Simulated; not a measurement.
Basis-set series for C2H8O2Si (`OC(O)C[SiH3]`). The species carries charge 0 and has multiplicity 1. The structure was optimised at the PBE0-D4/def2-TZVP level. It is one conformer, not always the lowest.

| functional | basis | functions | energy (Eh) | HOMO (eV) | LUMO (eV) |
| --- | --- | --- | --- | --- | --- |
| PBE0-D4 | def2-SVP | 114 | -520.32568 | -8.06 | 1.17 |
| PBE0-D4 | def2-QZVPP | 538 | -520.72152 | -8.30 | 0.36 |
| ωB97M-V | def2-SVP | 114 | -520.57262 | -10.49 | 2.94 |
| ωB97M-V | def2-QZVPP | 538 | -520.97804 | -10.72 | 1.65 |

(1) Give the rows for def2-TZVPP. (Estimate.)

Answers

(1) The program gave:
```
functional       basis  functions  energy (Eh)  HOMO (eV)  LUMO (eV)
   PBE0-D4  def2-TZVPP        278   -520.69861      -8.25       0.65
   ωB97M-V  def2-TZVPP        278   -520.95626     -10.68       2.17
```

Positive LUMOs are unbound and depend on the basis.

Wall times of runs on this molecule (13 atoms): PBE0-D4/def2-SVP single point, 1.3 s; PBE0-D4/def2-TZVP vibrational analysis, 3.5 min. They ran on 4 threads (processor not recorded). The program was a development build.
